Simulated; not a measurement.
```yaml
crystal:
  periodic: [false, false, false]
  atoms:
    - {symbol: N, position_ang: [4.318074, -1.768303, -1.014575]}
    - {symbol: C, position_ang: [3.670076, -0.900452, -0.543139]}
    - {symbol: C, position_ang: [2.877951, 0.133422, 0.018852]}
    - {symbol: C, position_ang: [3.563601, 1.236035, 0.590095]}
    - {symbol: N, position_ang: [4.122282, 2.160050, 1.069043]}
    - {symbol: C, position_ang: [1.437467, 0.066623, 0.009448]}
    - {symbol: C, position_ang: [0.745380, -1.043936, -0.566165]}
    - {symbol: C, position_ang: [-0.638144, -1.108115, -0.575156]}
    - {symbol: C, position_ang: [-1.437476, -0.066684, -0.009342]}
    - {symbol: C, position_ang: [-2.877964, -0.133403, -0.018902]}
    - {symbol: C, position_ang: [-3.670078, 0.900492, 0.543065]}
    - {symbol: N, position_ang: [-4.317991, 1.768440, 1.014438]}
    - {symbol: C, position_ang: [-3.563610, -1.235967, -0.590244]}
    - {symbol: N, position_ang: [-4.122281, -2.159878, -1.069404]}
    - {symbol: C, position_ang: [-0.745387, 1.043828, 0.566359]}
    - {symbol: C, position_ang: [0.638137, 1.108011, 0.575343]}
    - {symbol: H, position_ang: [1.335339, -1.861129, -1.009506]}
    - {symbol: H, position_ang: [-1.144123, -1.976070, -1.025764]}
    - {symbol: H, position_ang: [-1.335348, 1.861047, 1.009652]}
    - {symbol: H, position_ang: [1.144115, 1.975988, 1.025910]}
basis:
  gaussian: {orbitals: def2-TZVP, initial_orbitals: start.molden}
total_charge: -1
magnetization: {spin_polarized: true, initial_magnetization: 1}
hamiltonian: {xc: pbe0, dispersion: d4}
scf: {omitted_lower_state_checks: [starts]}
output: {orbitals: {seedname: orbitals}}
```

The file start.molden holds the orbitals of an earlier run on this structure, at another level or in another basis.

```sh
$ dft run in.yaml --threads 4 --pin off --events-out ev --progress --plain --max-ram 6963MiB
```

**Question.** Does this run fit into the memory that it is given?

**Answer.** No. It has 520 basis functions, and the program plans for 8 GiB where 7 GiB are given.

The PBE0-D4/def2-TZVP single point behind this (20 atoms in its input) lasted 12 s of wall time on 4 threads of Arm Neoverse V2. The host was shared, and the program was a development build.
